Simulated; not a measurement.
Species: the fluorine ion F2+. Configuration: [He] 2s1.75 2p3.25 (fractional occupations, a model configuration). All-electron calculation, scalar-relativistic Kohn-Sham, OLYP, spin-polarised, spherical densities, point nucleus; open shells are filled with parallel spins first. Program: a radial shooting solver on a logarithmic mesh with Libxc functionals.

Local quantities along the radius. ELF = 1/(1 + alpha^2) is the electron localisation function; alpha = (tau - tau_W)/tau_unif compares the Pauli kinetic energy density with that of the uniform gas (summed over spins). tau is taken from the large components.

```
   r/bohr * ELF (the largest magnitude, 1, reaches the edge; | marks zero)
 0.009287 |                                                      *
  0.01031 |                                                      *
  0.01143 |                                                      *
  0.01259 |                                                      *
  0.01397 |                                                      *
   0.0155 |                                                      *
   0.0172 |                                                      *
  0.01908 |                                                      *
  0.02117 |                                                      *
   0.0233 |                                                      *
  0.02586 |                                                      *
  0.02869 |                                                      *
  0.03184 |                                                      *
  0.03533 |                                                      *
  0.03889 |                                                      *
  0.04315 |                                                      *
  0.04788 |                                                      *
  0.05312 |                                                      *
  0.05895 |                                                      *
  0.06489 |                                                      *
    0.072 |                                                      *
  0.07989 |                                                      *
  0.08864 |                                                      *
  0.09836 |                                                      *
   0.1083 |                                                      *
   0.1201 |                                                      *
   0.1333 |                                                      *
   0.1479 |                                                     *
   0.1641 |                                                    *
   0.1821 |                                                 *
   0.2005 |                                             *
   0.2224 |                                    *
   0.2468 |                        *
   0.2739 |               *
   0.3039 |          *
   0.3345 |        *
   0.3712 |         *
   0.4118 |             *
    0.457 |                    *
   0.5071 |                             *
   0.5582 |                                     *
   0.6193 |                                          *
   0.6872 |                                             *
   0.7625 |                                               *
   0.8461 |                                               *
   0.9314 |                                               *
    1.033 |                                               *
    1.147 |                                              *
    1.272 |                                           *
    1.412 |                                        *
    1.567 |                                  *
    1.724 |                           *
    1.913 |                  *
    2.123 |          *
    2.356 |    *
    2.614 | *
    2.877 |*
    3.193 *
    3.543 *
```

On this mesh the ELF has minima near r = 0.33 bohr, which separate the shells, and maxima near 0.93 (0.88).

The calculation behind this needed 0.11 s on one thread of Arm Neoverse N1. The host was shared with other jobs, which can slow a run.
